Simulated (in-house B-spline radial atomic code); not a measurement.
## LDA VWN5 excitations of neutral nobelium

Method: LDA VWN5. Computed with a B-spline radial code for spherical atoms: linear response of the closed shell [Rn] 5f14 7s2 with the functional's adiabatic kernel; scalar-relativistic (spin-free one-electron X2C), finite nucleus, no spin-orbit coupling, no double excitations, S, P, D and F terms only; shells from n = 5 respond. Only terms of natural parity with L up to 3 were computed.

Spin-orbit coupling is strong here, so these LS terms don't match observed levels.

Command:
```bash
python run_td.py task.json out
```
Settings (radii: box in bohr, nucleus in fm):
```
Z                        102
electrons                102
configuration            [Rn] 5f14 7s2
hamiltonian              x2c
method                   lda,vwn
box_radius               75
rms_radius               5.89892
intervals                76
```

Run time, properties included: 4.2 s on 1 thread of Arm Neoverse N1, with other jobs on the host.

The lowest states, in the order of their Tamm-Dancoff energies; the method's threshold (minus the highest occupied level) is 4.306 eV. Labels give the largest channel, * marks a mixed state, and oscillator strengths are full-response dipole values. Semilocal kernels can invert the small singlet-triplet splittings of Rydberg terms. Energies in eV:

```json
{"state": "7s → 7p 3P", "full response": "3.067", "Tamm-Dancoff": "3.094", "oscillator strength": "-"}
{"state": "7s → 6d 3D", "full response": "?", "Tamm-Dancoff": "?", "oscillator strength": "-"}
{"state": "7s → 7p 1P", "full response": "3.750", "Tamm-Dancoff": "3.808", "oscillator strength": "1.49"}
{"state": "7s → 6d 1D", "full response": "?", "Tamm-Dancoff": "?", "oscillator strength": "-"}
```

(1) Where does 7s → 6d 3D lie?

(2) Where does 7s → 6d 1D lie?

(3) How large is the singlet-triplet splitting of 7s → 7p (P terms) in Tamm-Dancoff?

(4) What polarisabilities and dispersion coefficient does the method give?

## Answers

(1) At 3.443 eV in full response, 3.477 eV in Tamm-Dancoff.

(2) At 4.100 eV in full response, 4.127 eV in Tamm-Dancoff.

(3) 0.714 eV, from the unrounded values.

(4) Dipole 103.5 bohr³, quadrupole 1969 bohr⁵, C6 1373 hartree·bohr⁶ for two such species. Recommended dipole value: 110 ± 6 bohr³ (Schwerdtfeger and Nagle, table of static dipole polarizabilities (2023 update)), which includes relativity and correlation.
